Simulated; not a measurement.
Bh IV, 104 electrons, occupied as [Rn] 5f14 6d4. All-electron calculation, non-relativistic Kohn-Sham, SCAN, spin-unpolarised, spherical densities, point nucleus; meta-GGA in the generalised Kohn-Sham scheme; relativity is left out, which matters for an element this heavy. Program: a radial shooting solver on a logarithmic mesh with Libxc functionals.

Local quantities along the radius. ELF = 1/(1 + alpha^2) is the electron localisation function; alpha = (tau - tau_W)/tau_unif compares the Pauli kinetic energy density with that of the uniform gas; 4 pi r^2 rho is in e/bohr; s = |grad rho|/(2 (3 pi^2)^(1/3) rho^(4/3)) is the reduced gradient.

r (bohr),ELF,alpha,4 pi r^2 rho,s
0.0005491,0.999,0.02435,2.994,0.3740
0.0007562,0.999,0.02584,5.432,0.3795
0.001041,0.999,0.02805,9.692,0.3872
0.001423,0.999,0.03131,16.67,0.3977
0.001959,0.999,0.03655,28.20,0.4128
0.002698,0.998,0.04528,45.67,0.4342
0.003716,0.996,0.06081,69.76,0.4647
0.005117,0.992,0.09117,98.40,0.5080
0.007047,0.976,0.1578,124.9,0.5677
0.009627,0.909,0.3157,139.0,0.6370
0.01326,0.661,0.7159,136.7,0.6743
0.01826,0.364,1.323,131.1,0.5456
0.02514,0.413,1.193,149.7,0.3053
0.03462,0.661,0.7162,190.8,0.2818
0.04768,0.654,0.7279,202.8,0.3927
0.06566,0.409,1.202,180.8,0.3624
0.08971,0.520,0.9606,195.3,0.2167
0.1235,0.641,0.7477,198.1,0.3406
0.1701,0.364,1.323,150.4,0.3112
0.2343,0.631,0.7644,162.1,0.2058
0.3226,0.599,0.8186,112.3,0.5101
0.4443,0.280,1.603,60.84,0.2512
0.607,0.710,0.6396,67.07,0.2801
0.8359,0.470,1.062,37.31,0.5489
1.151,0.418,1.180,18.55,0.4974
1.585,0.627,0.7715,10.04,0.6866
2.183,0.356,1.345,3.231,1.269
3.007,0.056,4.100,0.5614,2.682
4.107,0.003,17.07,0.04876,7.326
5.656,0.000,158.7,0.001202,31.77

On this mesh the ELF has minima near r = 0.021, 0.076, 0.17, 0.44, 0.98 bohr, which separate the shells, and maxima near 0.041 (0.70), 0.12 (0.64), 0.27 (0.71), 0.61 (0.71), 1.6 (0.63).

Timing: the calculation behind this took 0.14 s of wall time on one thread of Arm Neoverse V2. The host was shared with other jobs.
